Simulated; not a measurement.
`CO[SiH](O)S` → `[OH]`• + `CO[SiH]S`•  (homolysis of the O–Si bond)

Program: an electronic-structure code. Geometries: PBE0-D4/def2-TZVP. ΔE: electronic, gas phase. CBS: MP2 limit from def2 TZ/QZ plus the TZ coupled-cluster correction, frozen cores. This one scheme is used for every species. Functionals use def2-TZVPP. Open shells (•) are unrestricted, without spin–orbit coupling. One conformer a species, not always the lowest.

`CO[SiH](O)S`:

Z-matrix (Å, degrees):
```
C
O 1 1.411
H 1 1.091 2 108.1
H 1 1.095 2 111.4 3 119.2
H 1 1.095 2 111.1 3 -119.4
Si 2 1.636 1 124.1 3 178.7
S 6 2.124 2 113.6 1 -59.7
O 6 1.632 2 105.5 1 179.8
H 6 1.482 2 110.4 1 57.2
H 7 1.345 6 93.6 2 -64.3
H 8 0.960 6 115.7 2 -22.2
```

`[OH]`•:

Cartesian coordinates in Å:
```
O -0.470 -0.081 -0.095
H 0.470 0.081 0.095
```

`CO[SiH]S`•:

Cartesian coordinates in Å:
```
C -1.320 -0.112 -0.867
O -0.070 0.358 -0.411
Si 0.861 -0.447 0.679
S 2.389 0.825 1.433
H -1.835 0.719 -1.352
H -1.198 -0.920 -1.594
H -1.942 -0.473 -0.040
H 0.036 -0.820 1.871
H 3.079 0.869 0.281
```

```tsv
level	ΔE (kJ/mol)
r2SCAN-D4	538.4
B2PLYP	549.1
MP2/def2-TZVPP	586.8
SCS-MP2/def2-QZVPP	583.3
```

(1) What does CCSD(T)/CBS give? (Estimate.)

Largest T1 diagnostic among the species: 0.015.

Answers

(1) The calculation gave: +570.2 kJ/mol. The listed levels differ from it by -31.8, -21.1, 16.6, 13.1 kJ/mol.

In def2-TZVPP, CCSD(T) changes the Hartree–Fock value by +128.3 kJ/mol (the triples alone add +8.6 kJ/mol) and MP2 changes it by +160.2 kJ/mol; breaking electron pairs costs correlation energy, which Hartree–Fock lacks. The D4 term adds +8.6 kJ/mol with B3LYP and +4.8 kJ/mol with PBE0; it sums over pairs of atoms, weighted by their polarisabilities, and B3LYP, whose exchange is more repulsive, gets the larger term.

B3LYP here is the variant with VWN-RPA as its local correlation; programs differ in this.

CCSD(T)/CBS has its own doubt, a few kJ/mol and more with outer-core shells, so smaller differences from it don't rank the levels.

Wall-clock times of runs on species here (2 to 11 atoms): CCSD(T)/def2-QZVPP single point, 2.7 s on 2 threads; PBE0-D4/def2-TZVPP single point (3 runs), 0.41 to 3.7 s each on 2 to 4 threads; r2SCAN-D4/def2-TZVPP single point (3 runs), 0.91 to 6 s each on 2 to 4 threads; PBE0-D4/def2-TZVP relaxation (3 runs), 1.4 s to 2.1 min each on 2 to 4 threads; PBE0-D4/def2-TZVP vibrational analysis (2 runs), 2.7 to 93 s each on 2 to 4 threads; CCSD(T)/def2-TZVPP single point (3 runs), 1.1 s to 3.3 min each on 2 to 4 threads. They ran on various AMD EPYC and Arm Neoverse processors. The hosts were shared, and the program was a development build.
